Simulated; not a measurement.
The numbers below are computed, except where a source is named.
Rf2+, configuration [Rn] 5f14 7s1 7p1 (not the ground configuration). Code: a radial shooting solver on a logarithmic mesh with Libxc functionals. Model: scalar-relativistic Kohn-Sham, PBE, spin-polarised, spherical densities, finite nucleus; open shells are filled with parallel spins first (spin-orbit coupling, left out, can overturn this in heavy ions); Fermi nuclear charge, rms radius 5.95 fm (estimated from 0.836 A^(1/3) + 0.57 fm). Some entries of the table are withheld. Estimate them.

orbital  occ.  eigenvalue (eV)  <1/r> (bohr^-1)  <r> (bohr)
1s up       1        -157665.9            156.3     0.01124
1s down     1        -157665.9            156.3     0.01124
2s up       1        -30999.78            36.93     0.04712
2s down     1        -30999.77            36.93     0.04712
2p up       3        -24432.70            28.35     0.04576
2p down     3        -24432.68            28.35     0.04576
3s up       1        -8138.701            13.40      0.1222
3s down     1        -8138.693            13.40      0.1222
3p up       3        -6363.916            11.05      0.1295
3p down     3        -6363.908            11.05      0.1295
3d up       5        -5109.965            10.07      0.1187
3d down     5        -5109.956            10.07      0.1187
4s up       1        -2232.763            5.874      0.2615
4s down     1        -2232.747            5.874      0.2615
4p up       3        -1656.263            4.963      0.2876
4p down     3        -1656.245            4.963      0.2875
4d up       5        -1178.276            4.467      0.2969
4d down     5        -1178.256            4.467      0.2969
4f up       7        -707.5950            4.123      0.2850
4f down     7        -707.5774            4.123      0.2850
5s up       1        -544.2156            2.743      0.5253
5s down     1        -544.1906            2.743      0.5253
5p up       3        -357.0861            2.302      0.5998
5p down     3        -357.0621            2.302      0.5998
5d up       5        -190.1452            1.942      0.6882
5d down     5        -190.1079            1.942      0.6881
6s up       1         -97.8731            1.174       1.139
6s down     1         -97.7335            1.175       1.138
6p up       3         -53.7570           0.8987         (1)
6p down     3         -53.4631           0.9027         (2)
5f up       7         -38.1445            1.411      0.9358
5f down     7         -38.0425            1.413      0.9331
7s up       1         -21.9926           0.4473       2.806
7s down     0         -20.5402           0.4579       2.749
7p up       1         -14.1839           0.3420       3.645

Answer. 
(1) 6p up <r> (bohr): 1.440
(2) 6p down <r> (bohr): 1.433

Cost: the run behind this took 0.32 s (wall time) on one thread (processor not recorded).
